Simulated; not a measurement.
Values are calculated unless marked as measured or tabulated.
Species: Lu I. Configuration: [Xe] 4f14 5d1 6s2 (the NIST ground configuration).

Code: a radial shooting solver on a logarithmic mesh with Libxc functionals. Model: Dirac Kohn-Sham, LDA (Slater exchange, Perdew-Wang correlation), spin-unpolarised, spherical densities, finite nucleus; open shells fill j = l - 1/2 first; Fermi nuclear charge, rms radius 5.37 fm.

Energy parts (eV):
total: -396479.81
kinetic: 441691.64
electron-nucleus: -986075.87
Hartree: 155882.43
exchange-correlation: -7978.01

Orbitals (lengths in bohr, moments of r in powers of bohr):
[
 {"orbital": "1s1/2", "occ.": "2", "eigenvalue (eV)": "-63088.58", "<r^4>": "7.093e-07", "<r^2>": "0.0005129", "small-component weight": "7.10e-02"},
 {"orbital": "2s1/2", "occ.": "2", "eigenvalue (eV)": "-10734.21", "<r^4>": "0.0001079", "<r^2>": "0.007872", "small-component weight": "1.60e-02"},
 {"orbital": "2p1/2", "occ.": "2", "eigenvalue (eV)": "-10250.92", "<r^4>": "0.00006541", "<r^2>": "0.005645", "small-component weight": "1.61e-02"},
 {"orbital": "2p3/2", "occ.": "4", "eigenvalue (eV)": "-9134.692", "<r^4>": "0.00009211", "<r^2>": "0.006854", "small-component weight": "1.46e-02"},
 {"orbital": "3s1/2", "occ.": "2", "eigenvalue (eV)": "-2431.840", "<r^4>": "0.004040", "<r^2>": "0.05169", "small-component weight": "5.20e-03"},
 {"orbital": "3p1/2", "occ.": "2", "eigenvalue (eV)": "-2217.095", "<r^4>": "0.003589", "<r^2>": "0.04759", "small-component weight": "5.15e-03"},
 {"orbital": "3p3/2", "occ.": "4", "eigenvalue (eV)": "-1979.088", "<r^4>": "0.004629", "<r^2>": "0.05431", "small-component weight": "4.74e-03"},
 {"orbital": "3d3/2", "occ.": "4", "eigenvalue (eV)": "-1612.473", "<r^4>": "0.003192", "<r^2>": "0.04239", "small-component weight": "4.63e-03"},
 {"orbital": "3d5/2", "occ.": "6", "eigenvalue (eV)": "-1560.459", "<r^4>": "0.003451", "<r^2>": "0.04424", "small-component weight": "4.52e-03"},
 {"orbital": "4s1/2", "occ.": "2", "eigenvalue (eV)": "-483.2943", "<r^4>": "0.09743", "<r^2>": "0.2585", "small-component weight": "1.70e-03"},
 {"orbital": "4p1/2", "occ.": "2", "eigenvalue (eV)": "-395.7992", "<r^4>": "0.1079", "<r^2>": "0.2682", "small-component weight": "1.61e-03"},
 {"orbital": "4p3/2", "occ.": "4", "eigenvalue (eV)": "-341.4201", "<r^4>": "0.1402", "<r^2>": "0.3057", "small-component weight": "1.45e-03"},
 {"orbital": "4d3/2", "occ.": "4", "eigenvalue (eV)": "-197.1102", "<r^4>": "0.1893", "<r^2>": "0.3403", "small-component weight": "1.26e-03"},
 {"orbital": "4d5/2", "occ.": "6", "eigenvalue (eV)": "-187.1808", "<r^4>": "0.2061", "<r^2>": "0.3549", "small-component weight": "1.22e-03"},
 {"orbital": "5s1/2", "occ.": "2", "eigenvalue (eV)": "-60.8853", "<r^4>": "3.602", "<r^2>": "1.549", "small-component weight": "3.48e-04"},
 {"orbital": "5p1/2", "occ.": "2", "eigenvalue (eV)": "-36.6206", "<r^4>": "6.190", "<r^2>": "1.976", "small-component weight": "2.74e-04"},
 {"orbital": "5p3/2", "occ.": "4", "eigenvalue (eV)": "-29.6851", "<r^4>": "8.820", "<r^2>": "2.346", "small-component weight": "2.33e-04"},
 {"orbital": "4f5/2", "occ.": "6", "eigenvalue (eV)": "-10.4836", "<r^4>": "1.459", "<r^2>": "0.6832", "small-component weight": "7.77e-04"},
 {"orbital": "4f7/2", "occ.": "8", "eigenvalue (eV)": "-8.9579", "<r^4>": "1.689", "<r^2>": "0.7208", "small-component weight": "7.55e-04"},
 {"orbital": "6s1/2", "occ.": "2", "eigenvalue (eV)": "-4.7519", "<r^4>": "362.0", "<r^2>": "14.98", "small-component weight": "3.53e-05"},
 {"orbital": "5d3/2", "occ.": "1", "eigenvalue (eV)": "-2.0418", "<r^4>": "245.0", "<r^2>": "10.04", "small-component weight": "6.70e-05"},
 {"orbital": "5d5/2", "occ.": "0", "eigenvalue (eV)": "-1.7210", "<r^4>": "317.4", "<r^2>": "11.35", "small-component weight": "5.98e-05"},
 {"orbital": "6p1/2", "occ.": "0", "eigenvalue (eV)": "-1.6203", "<r^4>": "1449", "<r^2>": "28.89", "small-component weight": "1.76e-05"},
 {"orbital": "6p3/2", "occ.": "0", "eigenvalue (eV)": "-1.2785", "<r^4>": "2087", "<r^2>": "34.61", "small-component weight": "1.48e-05"},
 {"orbital": "7s1/2", "occ.": "0", "eigenvalue (eV)": "-0.1080", "<r^4>": "107100", "<r^2>": "221.4", "small-component weight": "3.25e-06"}
]

The highest occupied level is 5d3/2 at -2.042 eV. The density falls to 0.001 e/bohr^3 at r = 5.04 bohr.

Timing: the run behind this took 0.18 s (wall time) on one thread (processor not recorded).
